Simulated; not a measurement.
Values are calculated unless marked as measured or tabulated.
Species: Pb III. Configuration: [Kr] 4d10 4f14 5s2 5p4 5d10 6s2 7s2 (not the ground configuration).

Code: a radial shooting solver on a logarithmic mesh with Libxc functionals. Model: scalar-relativistic Kohn-Sham, LDA (Slater exchange, Perdew-Wang correlation), spin-polarised, spherical densities, finite nucleus; open shells are filled with parallel spins first (spin-orbit coupling, left out, can overturn this in heavy ions); Fermi nuclear charge, rms radius 5.5012 fm.

Energy parts (eV):
| part | energy |
|---|---|
| total | -567537.95 |
| kinetic | 640839.68 |
| electron-nucleus | -1413623.87 |
| Hartree | 215406.25 |
| exchange-correlation | -10160.02 |

Orbitals (lengths in bohr, moments of r in powers of bohr):
orbital	occ.	eigenvalue (eV)	<r>	<r^2>	<1/r>
1s up	1	-88050.85	0.01607	0.0003579	101.2
1s down	1	-88050.49	0.01607	0.0003579	101.2
2s up	1	-15787.82	0.06765	0.005428	23.77
2s down	1	-15787.60	0.06765	0.005428	23.77
2p up	3	-13560.62	0.06145	0.004620	20.90
2p down	3	-13560.32	0.06145	0.004620	20.90
3s up	1	-3822.666	0.1747	0.03492	8.810
3s down	1	-3822.424	0.1747	0.03492	8.810
3p up	3	-3183.675	0.1765	0.03615	7.976
3p down	3	-3183.410	0.1765	0.03615	7.976
3d up	5	-2528.967	0.1600	0.02994	7.488
3d down	5	-2528.709	0.1600	0.02994	7.488
4s up	1	-898.1210	0.3845	0.1668	3.798
4s down	1	-897.7061	0.3845	0.1668	3.798
4p up	3	-688.4937	0.4102	0.1911	3.414
4p down	3	-688.0433	0.4101	0.1910	3.415
4d up	5	-445.2511	0.4310	0.2144	3.070
4d down	5	-444.7310	0.4307	0.2140	3.072
4f up	7	-176.4254	0.4527	0.2449	2.680
4f down	7	-175.7914	0.4518	0.2439	2.683
5s up	1	-185.4922	0.8442	0.7974	1.619
5s down	1	-183.5816	0.8444	0.7982	1.619
5p up	3	-125.8420	0.9567	1.030	1.398
5p down	1	-123.9851	0.9588	1.035	1.395
5d up	5	-57.7653	1.203	1.656	1.087
5d down	5	-56.3344	1.213	1.686	1.078
6s up	1	-39.3832	1.964	4.308	0.6580
6s down	1	-39.0909	1.974	4.350	0.6541
6p up	0	-26.1752	2.399	6.451	0.5323
6p down	0	-26.0081	2.410	6.513	0.5297
6d up	0	-13.0246	3.556	14.21	0.3537
6d down	0	-12.9349	3.578	14.39	0.3523
7s up	1	-13.4878	4.267	20.14	0.2977
7s down	1	-13.4277	4.281	20.28	0.2968

The highest occupied level is 7s down at -13.428 eV. The configuration is held as typed, so some empty levels lie below it. The density falls to 0.001 e/bohr^3 at r = 5.44 bohr.

Timing: the run behind this took 0.4 s of wall time on one thread (processor not recorded).
